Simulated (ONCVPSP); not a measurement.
## Configuration tests for nobelium (No) (ONCV)

```json
{
  "Element": "nobelium",
  "Generator": "ONCVPSP 4.0.1",
  "Type": "optimised norm-conserving Vanderbilt (ONCV)",
  "Functional": "PBE",
  "Relativity": "scalar-relativistic",
  "Frozen core": "[Xe] 4f14 5d10",
  "Valence charge": "24",
  "Reference configuration": "5f14 6s2 6p6 7s0.5 (charge +1.5)",
  "Partial waves": "6s+7s: rc 1.70 bohr, ncon 4, nbas 7, qcut 5.8 1/bohr, 2 projectors; 6p: rc 2.35 bohr, ncon 3, nbas 7, qcut 5.7 1/bohr, 2 projectors, debl 1 Ha; d scattering state at 0.46 Ha: rc 2.00 bohr, ncon 4, nbas 9, qcut 4.3 1/bohr, 2 projectors, debl 1.9 Ha; 5f: rc 0.95 bohr, ncon 4, nbas 7, qcut 13.5 1/bohr, 1 projector",
  "Local potential": "polynomial inside 0.95 bohr (lpopt 5, dvloc0 0 Ha)",
  "Core correction": "Teter function, fcfact 2.25, rcfact 1.7"
}
```

In the p channel the program set the typed energies aside and used -1.345, 0.250 Ha. In the d channel the program set the typed energies aside and used 0.050, 1.950 Ha.

Energies are relative to the spin-unpolarised reference configuration 5f14 6s2 6p6 7s0.5; without spin polarisation the order of configurations can differ from experiment.

```csv
valence configuration,charge,ΔE all-electron (eV),error AE − PS (meV)
5f14 6s2 6p6 7s1,+1,-5.668,+4.0
5f14 6s2 6p6 7s0,+2,7.273,-5.3
```

(1) What are ΔE and the potential's error for 5f14 6s2 6p6 6d1 7s1?

(2) What are ΔE and the potential's error for 5f14 6s2 6p6 7s2?

Note: ghosts flagged at negative energy: s at -384.1 eV, p at -122.5 eV; GHOST(+) flagged for d at 62.6 eV. A true bound ghost makes a file unfit for plane-wave use.

Answers

(1) ΔE = -8.686 eV all-electron; the error (AE − PS) is +2.7 meV.

(2) ΔE = -12.552 eV all-electron; the error (AE − PS) is +8.6 meV.

The ONCVPSP run behind this took 5.6 s (wall time) on one thread (processor not recorded).
